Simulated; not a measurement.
Reactions of C₂H₅FSi (`CC[Si]F`).

Gas-phase electronic energies from the program, PBE0-D4/def2-TZVP geometries. CCSD(T)/CBS adds triple-zeta CCSD(T) − MP2 to the extrapolated MP2 energy (def2 sets, frozen cores). This one scheme is used for every species. Functionals use def2-TZVPP. def2 core potentials past Kr. For Ga, I outer-core shells are correlated without core-valence functions, which leaves a few kJ/mol of doubt a bond. Scalar relativity is left out up to krypton. Each species was taken in one conformer, which may not be the lowest.

```tsv
reaction	PBE0-D4 (eV)	PBE-D4 (eV)
`CC[Si]F` + `[SiH3]BN[SiH3]` → `CN([SiH3])B[SiH3]` + `C[Si]F`	0.21	0.19
`CC[Si]F` + `[BH2][GaH][OH]` → `[BH2][GaH][O]CC` + `F[SiH]`	0.92	0.93
`CC[Si]F` + NH₃ → `N[Si]F` + `CC`	-1.39	-1.37
`CC[Si]F` + `CC(F)S` → `CSC(C)F` + `C[Si]F`	-0.09	-0.10
`CC[Si]F` + `[BH2][AlH2]` → `CC[BH][AlH2]` + `F[SiH]`	0.04	0.03
`CC[Si]F` + HCl → `F[Si]Cl` + `CC`	-1.65	-1.66
`CC[Si]F` + `CC(=O)OC(C)C` → `CC(C)O[Si]F` + `CCC(C)=O`	-1.22	-1.19
`CC[Si]F` + `CCI` → `C[Si]F` + `CCCI`	-0.13	-0.13
```

Problem. Give the CCSD(T)/CBS values in the same order. (An estimate is asked.)

Solution. Computed: 0.20, 0.90, -1.40, -0.10, 0.06, -1.63, -1.33, -0.16 eV.

Largest T1 diagnostic: 0.015, for `F[SiH]`.

Wall times of runs on species here: PBE0-D4/def2-TZVP vibrational analysis (14 runs), 1.5 s to 4.3 min each. They ran on 2 to 4 threads of various AMD EPYC, Arm Neoverse and Intel Xeon processors (where recorded). Some shared hosts; development build.
